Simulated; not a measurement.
Values are calculated unless marked as measured or tabulated.
Species: Yb2+. Configuration: [Xe] 4f13 5f1 (not the ground configuration). Level of theory: Dirac Kohn-Sham, BLYP, spin-unpolarised, spherical densities, finite nucleus; open shells fill j = l - 1/2 first; Fermi nuclear charge, rms radius 5.3108 fm (a radial shooting solver on a logarithmic mesh with Libxc functionals).

Spin-orbit splittings of the eigenvalues, e(l+1/2) - e(l-1/2), with zeta = 2 splitting/(2l+1) and mean radii in bohr:

shell,occ.,splitting (eV),zeta (eV),<r> j=l-1/2,<r> j=l+1/2
2p,6,1047,698.2,0.06872,0.07622
3p,6,222.2,148.2,0.2061,0.2201
3d,10,48.56,19.42,0.1935,0.1978
4p,6,50.46,33.64,0.4952,0.5274
4d,10,9.207,3.683,0.5522,0.5636
4f,13,1.396,0.3990,0.7264,0.7404
5p,6,6.650,4.433,1.324,1.426
5f,1,0.01036,0.002960,5.641,5.656

The run behind this took 0.24 s of wall time on one thread (processor not recorded).
